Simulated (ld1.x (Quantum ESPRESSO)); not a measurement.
**Building the RRKJ potential for Pr (Z = 59) (PBE, scalar-relativistic).**

ld1.x (Quantum ESPRESSO) 7.5 input, shortened:

```
&input
   title='Pr', zed=59., rel=1, dft='PBE', iswitch=3,
   config='[Xe] 4f3 5d0 6s2 6p0'
 /
 &inputp
   pseudotype=2, tm=.false., rho0=0.01, lloc=-1, rcloc=2.00,
   nlcc=.true., new_core_ps=.true.
 /
4
6S  1  0   2.00   0.00  4.20  4.20  0.0
5P  2  1   6.00   0.00  1.65  1.65  0.0
5D  3  2   0.00   0.00  3.60  3.60  0.0
4F  4  3   3.00   0.00  0.85  0.85  0.0
 &test
   configts(1)='4f3 5p6 5d0 6s2 6p0'
 /
```

All-electron outer shells of the reference configuration (PBE, scalar-relativistic, ld1.x):

```tsv
shell	level (eV)	outermost node (bohr)	outermost maximum (bohr)
4d	-110.50	0.30	0.64
5s	-39.03	0.74	1.35
5p	-21.47	0.79	1.53
6s	-3.46	1.81	3.85
5d	-2.02	0.91	2.28
4f	-1.25	–	0.69
6p	-1.24	2.18	5.13
```

**Question.** Is a potential produced?

**Answer.** No. ld1.x (Quantum ESPRESSO) 7.5 stopped with "compute_chi: n is too large": the Bessel-function wave could not be built (negative determinant in compute_phi), and the routine for χ then failed on it.

Cost: the run behind this lasted 0.19 s of wall time on one thread (processor not recorded).
